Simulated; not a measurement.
System: C2H4OS, charge 0, singlet. C2H4OS (SMILES C1SCO1).
B3LYP-D3(BJ)/def2-TZVP minimum from the program:
```xyz
8

C      1.0612    -0.4314     0.1769
O     -0.0397    -0.9624     0.9117
C     -1.0853    -0.1533     0.3770
S      0.0326     0.7900    -0.7484
H      1.8042     0.0306     0.8294
H      1.5265    -1.1827    -0.4635
H     -1.8337    -0.7474    -0.1503
H     -1.5560     0.4660     1.1425
```

Atomisation energy term by term, kcal/mol (programs: the program). UHF or UKS for unpaired electrons; spin-orbit terms are left out. Correlated methods leave the cores frozen. Rows without X2C or -DK are non-relativistic. CBS(X,Y): correlation extrapolated as X^-3, Hartree-Fock from the larger set. A bracket is a step between two methods taken in the basis named. '+ core + X2C': CCSD(T) terms for core correlation (cc-pwCVTZ, 1s frozen past Ne) and scalar relativity (cc-pVTZ-DK). For partners of very few electrons the exact lower level stands in for a higher one.

| term | basis | kcal/mol |
|---|---|---|
| Hartree-Fock | cc-pV(Q+d)Z | 487.58 |
| CCSD correlation | CBS(cc-pV(T+d)Z,cc-pV(Q+d)Z) | 206.69 |
| (T) | CBS(cc-pV(T+d)Z,cc-pV(Q+d)Z) | 15.86 |
| CCSDT(Q) - CCSD(T) | cc-pV(D+d)Z | 0.73 |
| core correlation | cc-pwCVTZ | 2.68 |
| scalar relativity | X2C, cc-pVTZ-DK | -0.93 |
| sum: De |  | 712.6 |
